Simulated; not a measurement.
The astatine ion At4+, 81 electrons, occupied as [Hg] 6p1.

All-electron calculation, scalar-relativistic Kohn-Sham, PBE, spin-unpolarised, spherical densities, finite nucleus; Fermi nuclear charge, rms radius 5.5391 fm. Program: a radial shooting solver on a logarithmic mesh with Libxc functionals.

Energy parts (Ry):
| part | energy |
|---|---|
| total | -45712.9695 |
| kinetic | 52187.7817 |
| electron-nucleus | -114260.2148 |
| Hartree | 17178.9113 |
| exchange-correlation | -819.4477 |

Orbitals (lengths in bohr, moments of r in powers of bohr):
| orbital | occ. | eigenvalue (Ry) | <r^2> |
|---|---|---|---|
| 1s | 2 | -7048.527 | 0.0003253 |
| 2s | 2 | -1280.524 | 0.004911 |
| 2p | 6 | -1090.034 | 0.004236 |
| 3s | 2 | -314.8098 | 0.03151 |
| 3p | 6 | -260.7350 | 0.03294 |
| 3d | 10 | -207.9777 | 0.02731 |
| 4s | 2 | -76.52868 | 0.1489 |
| 4p | 6 | -58.80976 | 0.1713 |
| 4d | 10 | -39.04207 | 0.1903 |
| 4f | 14 | -17.41713 | 0.2069 |
| 5s | 2 | -16.79568 | 0.6953 |
| 5p | 6 | -11.68119 | 0.8978 |
| 5d | 10 | -5.97854 | 1.402 |
| 6s | 2 | -4.25152 | 3.651 |
| 6p | 1 | -3.09060 | 5.272 |

The highest occupied level is 6p at -42.050 eV. The electron density at the nucleus is 3.807e+06 e/bohr^3 (large components only). For comparison, the ionisation energy in NIST's Atomic Spectra Database is 50.390 eV (semi-empirical). In exact Kohn-Sham theory the highest level is minus the ionisation energy, but local and semilocal functionals leave it too shallow, through self-interaction and a potential that decays too fast; potentials with the right tail come closer. The density falls to 0.001 e/bohr^3 at r = 3.48 bohr.

Beside tabulated values, note that spin-unpolarised runs miss the spin-polarisation part of the exchange energy of open shells, and scalar-relativistic runs lack spin-orbit coupling.

Time and hardware: the calculation behind this needed 0.16 s (wall time) on one thread (processor not recorded).
